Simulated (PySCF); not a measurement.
Two species compared at the same levels of theory.

First species: C5H5ClNP.
SMILES with atom numbers: `[CH3:1][c:2]1[cH:3][p:4][cH:5][n:6][c:7]1[Cl:8]` (hydrogens: H9, H10, H11 on C1; H12 on C3; H13 on C5)

Second species: C5H2F4O2.
InChI=1S/C5H2F4O2/c6-2-1-3(5(7,8)9)11-4(2)10/h1,3H/t3-/m1/s1

Levels: PBE0/def2-SVPD for dipole moment, HOMO energy, LUMO energy, HOMO–LUMO gap, static isotropic polarisability and electronic spatial extent ⟨r²⟩ about the centre of nuclear charge; TDDFT PBE0/def2-SVPD for lowest singlet excitation; TDA PBE0/def2-SVPD for lowest triplet excitation (Tamm–Dancoff); GFN2-xTB for rotational constant A and rotational constant C. Geometries: GFN2-xTB. Each structure is a single optimised conformer of the isolated species, non-relativistic unless stated. Electronic properties by PySCF.

Dipoles, sizes and rotational constants follow the conformer. The torsions of the flexible species, by atom-mapped SMILES:
- `[O:1]=[C:2]1[O:3][C@@H:4]([C:5]([F:6])([F:7])[F:8])[CH:9]=[C:10]1[F:11]`: O3–C4–C5–F6 177°

Task: Which has the higher rotational constant A?

Result: The first: 2.798 GHz against 2.147 GHz, a difference of 0.651 GHz.

Task: Which has the higher S1 energy?

Result: The second: 5.00 eV against 3.93 eV, a difference of 1.07 eV.

Task: Which has the higher dipole moment?

Result: The second: 4.05 D against 2.35 D, a difference of 1.70 D.

Task: Which of the two has the higher HOMO energy, and by how much?

Result: The first: -7.32 eV against -8.99 eV, a difference of 1.67 eV.

Task: Which has the higher ⟨r²⟩?

Result: The second: 1584 bohr² against 1317 bohr², a difference of 267 bohr².

Task: Which of the two has the higher HOMO–LUMO gap, and by how much?

Result: The second: 6.80 eV against 5.29 eV, a difference of 1.51 eV.

Task: Which has the higher static isotropic polarisability?

Result: The first: 104.4 au against 65.5 au, a difference of 38.9 au.

Task: Which has the higher LUMO energy?

Result: The first: -2.03 eV against -2.19 eV, a difference of 0.16 eV.

On the first: In atomic units the dipole is 0.92 e·bohr (1 au = 2.5417 D).

On the second: No computed singlet falls in the visible range (750 to 380 nm, 1.65 to 3.26 eV); S1 lies 1.74 eV above its blue end. The dipole equals about 13.5 × 10⁻³⁰ C·m (1 D = 3.33564 × 10⁻³⁰ C·m).

Of two timed runs behind this (TDDFT PBE0/def2-SVPD; inputs of 13 atoms), the shorter took 35 s of wall time and the longer 2.8 min, on one thread of Arm Neoverse V1 (where recorded). Some hosts were shared with other jobs.
